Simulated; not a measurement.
input.yaml

```yaml
crystal:
  periodic: [false, false, false]
  atoms:
    - { symbol: B, position_ang: [-0.7232, -0.5647, -1.1347] }
    - { symbol: Br, position_ang: [0.0225, 1.2558, -2.4741] }
    - { symbol: H, position_ang: [0.0219, -1.4374, -1.3177] }
    - { symbol: H, position_ang: [-1.877, -0.6273, -1.2608] }
    - { symbol: H, position_ang: [0.1626, 1.349, -0.4873] }
    - { symbol: "N", position_ang: [-0.2671, 0.3862, 0.3262] }
    - { symbol: C, position_ang: [0.7388, -0.16, 1.2121] }
    - { symbol: H, position_ang: [-1.0868, 0.7184, 0.8185] }
    - { symbol: H, position_ang: [1.5866, -0.5047, 0.6245] }
    - { symbol: H, position_ang: [1.0839, 0.5936, 1.9238] }
    - { symbol: H, position_ang: [0.3377, -1.0089, 1.7695] }
basis:
  gaussian: { orbitals: def2-SVP }
hamiltonian:
  xc: pbe0
  dispersion: d4
relax:
  f_tol: 0.15
  max_steps: 25
  restrain:
    - { distance: [0, 5], at: 1.55, k: 30.0 }
    - { distance: [4, 1], at: 1.51, k: 30.0 }
    - { distance: [0, 1], at: 3.34, k: 30.0 }
    - { distance: [4, 5], at: 2.32, k: 30.0 }
output:
  orbitals: {}
```

Launched with:

```bash
$ dft run input.yaml --threads 2 --pin off --max-ram 3072MiB --backend cpu --events-out ev --progress --plain --runs-dir out
```

Hardware: 2 threads of AMD EPYC 9R45 96-Core Processor (Zen 5), on a shared host.

Task: Roughly how long does this run take, and how much memory?

Result: 15 s, with a peak of 0.28 GiB, for 10 ionic steps.
